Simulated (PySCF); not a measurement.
H$_{2}$Al$_{2}$Cl$_{4}$O$_{2}$, singlet, geometry from GFN2-xTB (such geometries of metal compounds can be far from the true shape); HF/STO-3G run with PySCF.

This input is right and runs as meant.

PySCF was given this input:
```python
from pyscf import gto, scf

mol = gto.M(
    atom='''
Al    1.395545    0.132348   -0.005911
Al   -1.395545   -0.132348    0.005911
O    -0.113885    1.200086   -0.017353
H    -0.204294    2.152785   -0.031129
Cl    2.323161    0.246422    1.795286
Cl    2.312911    0.193246   -1.814924
O     0.113885   -1.200086    0.017353
H     0.204294   -2.152785    0.031129
Cl   -2.312911   -0.193246    1.814924
Cl   -2.323161   -0.246422   -1.795286
''',
    basis='sto-3g',
    charge=0,
    spin=0,
    verbose=4,
)

mf = scf.RHF(mol)
mf.kernel()
mf.analyze()
```

It converges to -2445.82627 Eh.

Edit:
```diff
     charge=0,
-    spin=0,
+    spin=1,
 )
```

**Question.** What happens when this is run?

**Answer.** spin was given the multiplicity 2S+1, but PySCF reads 2S. The program stops before any SCF cycle: `RuntimeError: Electron number 112 and spin 1 are not consistent`.

Edit:
```diff
     atom='''
-Al    1.395545    0.132348   -0.005911
-Al   -1.395545   -0.132348    0.005911
-O    -0.113885    1.200086   -0.017353
-H    -0.204294    2.152785   -0.031129
-Cl    2.323161    0.246422    1.795286
-Cl    2.312911    0.193246   -1.814924
-O     0.113885   -1.200086    0.017353
-H     0.204294   -2.152785    0.031129
-Cl   -2.312911   -0.193246    1.814924
-Cl   -2.323161   -0.246422   -1.795286
+Al    1.39554488    0.13234819   -0.00591138
+Al   -1.39554488   -0.13234819    0.00591138
+O    -0.11388515    1.20008639   -0.01735302
+H    -0.20429387    2.15278539   -0.03112887
+Cl    2.32316082    0.24642157    1.79528616
+Cl    2.31291134    0.19324596   -1.81492406
+O     0.11388515   -1.20008639    0.01735302
+Hh     0.20429387   -2.15278539    0.03112887
+Cl   -2.31291134   -0.19324596    1.81492406
+Cl   -2.32316082   -0.24642157   -1.79528616
 ''',
```

**Question.** What does the program do after this edit?

**Answer.** The element symbol of atom 8 was typed as Hh. The program stops before any SCF cycle: `RuntimeError: Unsupported atom symbol HH`.

Edit:
```diff
     basis='sto-3g',
-    charge=0,
+    charge=1,
     spin=0,
```

**Question.** What does the program do after this edit?

**Answer.** The charge was typed as 1. The program stops before any SCF cycle: `RuntimeError: Electron number 111 and spin 0 are not consistent`.

Edit:
```diff
     atom='''
-Al    1.395545    0.132348   -0.005911
-Al   -1.395545   -0.132348    0.005911
-O    -0.113885    1.200086   -0.017353
-H    -0.204294    2.152785   -0.031129
-Cl    2.323161    0.246422    1.795286
-Cl    2.312911    0.193246   -1.814924
-O     0.113885   -1.200086    0.017353
-H     0.204294   -2.152785    0.031129
-Cl   -2.312911   -0.193246    1.814924
-Cl   -2.323161   -0.246422   -1.795286
+Al    1.39554488    0.13234819   -0.00591138
+Al   -1.39554488   -0.13234819    0.00591138
+O    -0.11388515    1.20008639   -0.01735302
+H    -0.20429387    2.15278539   -0.03112887
+Cl    2.32316082    0.24642157    1.79528616
+Cl    2.31291134    0.19324596   -1.81492406
+O     0.11388515   -1.20008639    0.01735302
+Cl   -2.31291134   -0.19324596    1.81492406
+Cl   -2.32316082   -0.24642157   -1.79528616
 ''',
```

**Question.** Predict the outcome of the edited job.

**Answer.** The line of atom 8 (H) was lost. The program stops before any SCF cycle: `RuntimeError: Electron number 111 and spin 0 are not consistent`.
